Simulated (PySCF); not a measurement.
Compound: C2H12GeOSi2.
InChI=1S/C2H12GeOSi2/c1-2(5)6-4-3/h2H,6H2,1,3,5H3/t2-/m0/s1

Torsions of this conformer, `[CH3:1][C@@H:2]([SiH3:3])[SiH2:4][O:5][GeH3:6]`: C1–C2–Si4–O5 -59°, C2–Si4–O5–Ge6 -86°.

The closed-shell ground state was solved at several levels (PySCF, density fitting, gas phase). Geometry: PBE0-D3(BJ)/def2-SVP, one conformer, isolated molecule. The calculation is non-relativistic and has no spin–orbit coupling, an omission that weighs most on germanium.

```json
{"level": "PBE0/pcSseg-1", "basis functions": "200", "HOMO (eV)": "-7.94", "LUMO (eV)": "-0.01", "gap (eV)": "7.93", "dipole (D)": "0.45"}
{"level": "B97-2/pcSseg-1", "basis functions": "200", "HOMO (eV)": "-7.70", "LUMO (eV)": "0.02", "gap (eV)": "7.72", "dipole (D)": "0.45"}
```

(1) What might B3LYP/def2-SVPD (245 basis functions) give for the same quantities?

(2) Over all these levels, which gives the widest orbital gap and which the narrowest?

(3) How far do the dipole and the HOMO energy spread over the levels?

## Answers

(1) HOMO -7.69 eV, LUMO -0.46 eV, gap 7.23 eV, dipole 0.42 D.

(2) PBE0/pcSseg-1 (global hybrid, 25 % exact exchange) has the widest, 7.93 eV, and B3LYP/def2-SVPD (global hybrid, 20 % exact exchange) the narrowest, 7.23 eV. Functional and basis both differ between the two, so the spread mixes both effects.

(3) The dipole runs from 0.42 to 0.45 D (mean 0.44 D) and the HOMO from -7.94 to -7.69 eV.

Wall time of the runs with 18 atoms in the input: B97-2/pcSseg-1 NMR shielding, 37 s; PBE0/pcSseg-1 NMR shielding, 64 s; TDDFT B3LYP/def2-SVPD, 6.4 min. They ran on one thread of Arm Neoverse V1. The times give a sense of scale, and aren't a controlled comparison. The hosts were shared, so the times are rough.
